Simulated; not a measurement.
Reactions of CH₄O₂Se, SMILES `OC(O)[SeH]`.

Isolated molecules relaxed with PBE0-D4/def2-TZVP; ΔE leaves out vibrations. CCSD(T)/CBS is the MP2 limit (def2-TZVPP, def2-QZVPP) plus CCSD(T) − MP2 in def2-TZVPP, frozen cores. This one scheme is used for every species, atoms too. No spin–orbit coupling; open shells (•) take unrestricted orbitals. Spin–orbit coupling would lower the free atoms: a little for C, O; clearly for Se. Bonds to Br, Se are less sure, by a few kJ/mol each and by 10 to 20 or more in all where they break to atoms, as the def2 sets lack core-valence functions. Scalar relativity is left out up to krypton. Each species was taken in one conformer, which may not be the lowest. Close contacts that the SMILES don't draw, and that count in the energies: Br···Al 2.72 Å in `[OH][AlH][CH2]Br`; Se···Al 2.72 Å in `[OH][AlH][CH2][SeH]`.

| reaction | MP2/CBS(def2) (kcal/mol) |
| --- | --- |
| `OC(O)[SeH]` + CH₃NH₂ → `CNC(O)O` + H₂Se | -6.9 |
| `OC(O)[SeH]` + `FC[SiH3]` → `FC([SiH3])[SeH]` + `OCO` | -5.4 |
| `OC(O)[SeH]` + H–F → `OC(F)[SeH]` + H₂O | -1.2 |
| `OC(O)[SeH]` + `[OH][AlH][CH2]Br` → `[OH][AlH][CH2][SeH]` + `OC(O)Br` | -6.6 |
| `OC(O)[SeH]` + `OPO` → `OP(O)[SeH]` + `OCO` | -20.3 |
| `OC(O)[SeH]` + H₂ → `OC[SeH]` + H₂O | -19.9 |
| `OC(O)[SeH]` → C• + 4 H• + 2 O• + Se• | 677.3 |
| `OC(O)[SeH]` + `BS` → `BSC(O)O` + H₂Se | -2.4 |

(1) Give the CCSD(T)/CBS values in the same order. (Best estimate.)

Largest T1 diagnostic: 0.015, for `BS`.

Results:

(1) The program gave: -7.9, -5.2, -2.3, -6.1, -19.7, -19.9, 660.9, -2.8 kcal/mol.

Wall-clock times of runs on species here (2 to 12 atoms): PBE0-D4/def2-TZVPP single point (19 runs), 0.05 to 12 s each; MP2/def2-QZVPP single point (13 runs), 4.9 to 69 s each; PBE0-D4/def2-TZVP relaxation (19 runs), 0.15 s to 2 min each; CCSD(T)/def2-TZVPP single point (19 runs), 0.1 s to 5.4 min each. They ran on 2 to 4 threads of various AMD EPYC, Arm Neoverse and Intel Xeon processors (where recorded). Some hosts were shared, so the times are rough. The program was a development build.
